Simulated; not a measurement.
Ra, configuration [Rn] 7s2 (the NIST ground configuration).

Calculated with a radial shooting solver on a logarithmic mesh with Libxc functionals: Dirac Kohn-Sham, Slater X-alpha with alpha = 0.889, spin-unpolarised, spherical densities, point nucleus.

Energy parts (hartree):
total: -25168.3561
kinetic: 30193.0517
electron-nucleus: -64320.7101
Hartree: 9521.6274
exchange: -562.3250

Orbitals (lengths in bohr, moments of r in powers of bohr; r(max) is where P^2 peaks):
| orbital | occ. | eigenvalue (hartree) | r(max) | <1/r> | <r^2> | small-component weight |
|---|---|---|---|---|---|---|
| 1s1/2 | 2 | -3832.050 | 0.008764 | 113.9 | 0.0002954 | 1.15e-01 |
| 2s1/2 | 2 | -705.3907 | 0.05179 | 28.54 | 0.004379 | 2.70e-02 |
| 2p1/2 | 2 | -679.8302 | 0.03734 | 28.47 | 0.003041 | 2.71e-02 |
| 2p3/2 | 4 | -566.0543 | 0.04577 | 21.69 | 0.004209 | 2.33e-02 |
| 3s1/2 | 2 | -175.5346 | 0.1458 | 10.43 | 0.02828 | 9.20e-03 |
| 3p1/2 | 2 | -163.8306 | 0.1353 | 10.34 | 0.02549 | 9.16e-03 |
| 3p3/2 | 4 | -137.8700 | 0.1521 | 8.549 | 0.03166 | 8.04e-03 |
| 3d3/2 | 4 | -118.9202 | 0.1173 | 8.457 | 0.02386 | 7.94e-03 |
| 3d5/2 | 6 | -113.5193 | 0.1218 | 8.080 | 0.02552 | 7.65e-03 |
| 4s1/2 | 2 | -43.35606 | 0.3253 | 4.465 | 0.1324 | 3.29e-03 |
| 4p1/2 | 2 | -38.12645 | 0.3216 | 4.356 | 0.1327 | 3.19e-03 |
| 4p3/2 | 4 | -31.48545 | 0.3548 | 3.738 | 0.1613 | 2.76e-03 |
| 4d3/2 | 4 | -23.02786 | 0.3432 | 3.557 | 0.1626 | 2.55e-03 |
| 4d5/2 | 6 | -21.78784 | 0.3529 | 3.424 | 0.1719 | 2.45e-03 |
| 4f5/2 | 6 | -10.67476 | 0.3034 | 3.141 | 0.1709 | 2.11e-03 |
| 4f7/2 | 8 | -10.36303 | 0.3077 | 3.091 | 0.1758 | 2.06e-03 |
| 5s1/2 | 2 | -9.14551 | 0.6850 | 1.947 | 0.5904 | 1.00e-03 |
| 5p1/2 | 2 | -7.18232 | 0.7083 | 1.834 | 0.6504 | 9.15e-04 |
| 5p3/2 | 4 | -5.70339 | 0.7806 | 1.607 | 0.7950 | 7.71e-04 |
| 5d3/2 | 4 | -2.83955 | 0.8580 | 1.374 | 1.059 | 5.86e-04 |
| 5d5/2 | 6 | -2.62670 | 0.8829 | 1.325 | 1.126 | 5.55e-04 |
| 6s1/2 | 2 | -1.36698 | 1.498 | 0.8016 | 3.033 | 2.28e-04 |
| 6p1/2 | 2 | -0.83521 | 1.655 | 0.6989 | 3.937 | 1.76e-04 |
| 6p3/2 | 4 | -0.61238 | 1.858 | 0.6065 | 5.072 | 1.37e-04 |
| 7s1/2 | 2 | -0.13247 | 3.893 | 0.2785 | 22.86 | 2.95e-05 |

The highest occupied level is 7s1/2 at -3.605 eV. The density falls to 0.001 e/bohr^3 at r = 5.41 bohr. For comparison, the ionisation energy in NIST's Atomic Spectra Database is 5.278 eV (measured). In exact Kohn-Sham theory the highest level is minus the ionisation energy, but local and semilocal functionals leave it too shallow, through self-interaction and a potential that decays too fast; potentials with the right tail come closer. Summed over all electrons, <r^2> = 102.4 bohr^2, which gives a Langevin (diamagnetic) susceptibility term of -81.1 x 10^-6 cm^3/mol.

Cost: the calculation behind this took 0.23 s of wall time on one thread (processor not recorded).
